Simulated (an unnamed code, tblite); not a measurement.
Spin states of Ta(NSiMe3)Cl3 (C₃H₉Cl₃NSiTa), each relaxed with PBE0-D4/def2-SVP in the unnamed code. Electronic energies in the gas phase.

In the def2 sets Ta takes a core potential; there is no spin–orbit coupling. The xTB rows come from tblite.

Singlet geometry (C3 within 0.1 Å):

```xyz
18

Ta   -2.7097   -0.9373   -0.7488
N    -1.1124   -0.3882   -0.2981
Si    0.5074    0.1743    0.1433
C     0.3041    1.4906    1.4602
C     1.2975    0.8708   -1.4056
C     1.4568   -1.3041    0.7921
H    -0.1987    1.0813    2.3500
H     1.2842    1.8857    1.7728
H    -0.2986    2.3316    1.0840
H     2.3124    1.2441   -1.1936
H     1.3739    0.0995   -2.1876
H     0.7032    1.7062   -1.8070
H     0.9607   -1.7314    1.6771
H     1.5269   -2.0919    0.0262
H     2.4806   -1.0156    1.0803
Cl   -2.3958   -2.7006   -2.2006
Cl   -3.7455    0.8607   -1.7535
Cl   -3.7471   -1.5757    1.2088
```

Triplet geometry:

Cartesian coordinates in Å:
```
Ta 1.913 0.295 2.354
N 0.449 0.116 1.115
Si -0.460 -0.053 -0.390
C -0.233 1.576 -1.300
C -2.260 -0.379 -0.002
C 0.324 -1.491 -1.307
H 0.829 1.761 -1.522
H -0.789 1.549 -2.252
H -0.617 2.418 -0.704
H -2.852 -0.484 -0.926
H -2.372 -1.306 0.582
H -2.689 0.446 0.587
H 1.371 -1.269 -1.566
H 0.306 -2.403 -0.692
H -0.231 -1.692 -2.237
Cl 1.932 -1.994 2.711
Cl 1.171 2.225 3.381
Cl 4.207 0.682 2.168
```

Only these spin states were relaxed.

Problem. Estimate which spin state lies lowest at each of these levels, and by how much: GFN1-xTB; GFN2-xTB; LDA (SPW92)/def2-TZVP; PBE-D4/def2-TZVP; BLYP-D4/def2-TZVP; r2SCAN-D4/def2-TZVP; PBE0-D4/def2-TZVP.

Solution. 
| level | triplet − singlet (kcal/mol) | lowest of these |
| --- | --- | --- |
| GFN1-xTB | 61.6 | singlet |
| GFN2-xTB | 48.4 | singlet |
| LDA (SPW92)/def2-TZVP | 80.3 | singlet |
| PBE-D4/def2-TZVP | 74.8 | singlet |
| BLYP-D4/def2-TZVP | 73.0 | singlet |
| r2SCAN-D4/def2-TZVP | 71.9 | singlet |
| PBE0-D4/def2-TZVP | 73.6 | singlet |

Change of the triplet − singlet gap on mixing in exact exchange, in kcal/mol: PBE to PBE0 (25 % exact exchange) -1.2. The xTB methods have no spin-polarisation term.

| state | donor atoms | mean metal–ligand distance (Å) | range (Å) | Mulliken spin on the metal (PBE0) |
| --- | --- | --- | --- | --- |
| singlet | 4 | 2.166 | 1.75–2.31 | 0 |
| triplet | 4 | 2.221 | 1.93–2.33 | 0.97 |

⟨S²⟩ at PBE0-D4/def2-TZVP: singlet 0.00 (pure 0.00), triplet 2.01 (pure 2.00).

Run times (inputs of 18 atoms): wall time on Intel Xeon 6975P-C. For example: BLYP-D4/def2-TZVP single point in the unnamed code (2 runs), 5.5 to 11 s each on 4 threads; PBE-D4/def2-TZVP single point in the unnamed code (2 runs), 4.1 to 13 s each on 4 threads; r2SCAN-D4/def2-TZVP single point in the unnamed code (2 runs), 7.5 to 27 s each on 4 threads; PBE0-D4/def2-TZVP single point in the unnamed code (2 runs), 12 to 91 s each on 4 threads; PBE0-D4/def2-SVP relaxation in the unnamed code (2 runs), 28 s to 3 min each on 4 threads. The times give a sense of scale, and aren't a controlled comparison. The hosts were shared, so the times are rough. The unnamed code was a development build.
